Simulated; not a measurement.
Polarisabilities and homonuclear dispersion coefficients (atomic units). All-electron calculation, scalar-relativistic Kohn-Sham, LDA (Slater exchange, Perdew-Wang correlation), spin-polarised, spherical densities, finite nucleus; open shells are filled with parallel spins first (spin-orbit coupling, left out, can overturn this in heavy ions); Fermi nuclear charge, rms radius of each element as measured or else 0.836 A^(1/3) + 0.57 fm. Program: a radial shooting solver on a logarithmic mesh with Libxc functionals. Response by self-consistent Sternheimer equations with the Hartree and adiabatic LDA kernel, the relativistic mass of each level held fixed and spin-orbit coupling left out. For heavy and open-shell atoms this level of theory can miss by tens of per cent. "Uncoupled" leaves out the induced potential. Quadrupole and octupole values are given only where no p, d or f shell is open.

species      configuration  alpha1 (bohr^3)  alpha1, uncoupled  alpha2 (bohr^5)  alpha3 (bohr^7)     C6     C8  recommended alpha1
As       [Ar] 3d10 4s2 4p3            33.23              47.88                -                -  282.1      -            30 +/- 1
Be+               [He] 2s1            21.20              25.02            59.55            506.7  55.63   1154                   -
Tc+           [Kr] 4d5 5s1            32.71              52.72                -                -  241.6      -                   -
No+          [Rn] 5f14 7s1            41.62              66.13            549.5             5664  341.7  18590                   -
Hf       [Xe] 4f14 5d2 6s2            94.82              197.8                -                -   1203      -           103 +/- 6
Fe2+              [Ar] 3d6            4.049              5.019                -                -  11.82      -                   -
Rf+      [Rn] 5f14 6d1 7s2            43.95              79.20                -                -  459.1      -                   -
Ar2+          [Ne] 3s2 3p4            4.822              7.793                -                -  16.90      -                   -

Recommended values: Schwerdtfeger and Nagle, table of static dipole polarisabilities (2023 update), measured or computed.

Run times: 8 timed runs behind this took 0.25 to 6.9 s of wall time each (median 2.7 s), on one thread (processor not recorded).
